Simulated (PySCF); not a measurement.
Method: PySCF with PBE-D3(BJ)/def2-TZVP // BP86-D3(BJ)/def2-SVP. Gas-phase values, no solvent. One relaxed conformer stands for a flexible species; it need not be the lowest. 

Reference species: [Zr(OCH3)4] (neutral, multiplicity 1).

```yaml
charge on the central atom (Mulliken): 1.51 e
mean_distance_from_the_central_atom_to_its_bonded_neighbours: 1.945 Å
coordination_number: 4
LUMO: -0.54 eV
```

Changed species: [Zr(OCH3)3(H)] (1 of 4 OCH3 replaced by H; the reference has 0 of 4 OCH3 replaced by H).

Give the shifts of the charge on the central atom (Mulliken), mean distance from the central atom to its bonded neighbours, coordination number and LUMO.

the charge on the central atom (Mulliken) falls by 0.28 e, to 1.23 e; the mean distance from the central atom to its bonded neighbours falls by 0.024 Å, to 1.921 Å; the coordination number hardly moves; the LUMO falls by 0.50 eV, to -1.04 eV.
